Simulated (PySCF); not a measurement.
Al(H)3(PH3) (AlH₆P), SMILES P.[AlH3] (of its parts, which are bonded in the computed structure), neutral, multiplicity 1. Atoms are numbered in the order given.

```xyz
8

Al     0.0000     0.0000     1.3769
H      1.3824    -0.7981     1.5593
H      0.0000     1.5962     1.5593
H     -1.3824    -0.7981     1.5593
P      0.0000     0.0000    -1.1379
H      1.0714     0.6186    -1.8363
H     -1.0714     0.6186    -1.8363
H      0.0000    -1.2371    -1.8363
```

The structure is a stationary point at PBE-D3(BJ)/def2-TZVP.

All values below come from HF/def2-TZVPD in PySCF.

Gas-phase values at a fixed geometry.

```yaml
total_energy: -586.14180 hartree
point_group: C3v
highest_occupied_level: -10.92 eV
lowest_empty_level: 1.48 eV
orbital_gap: 12.39 eV
dipole_moment: 4.28 D
quadrupole, principal values (traceless, Buckingham form, about the centre of nuclear charge): -2.11, -2.11, 4.22 D·Å
mean_static_polarisability: 60.0 bohr³ (8.89 Å³)
polarisability_principal_values: 55.8, 55.8, 68.5 bohr³
```
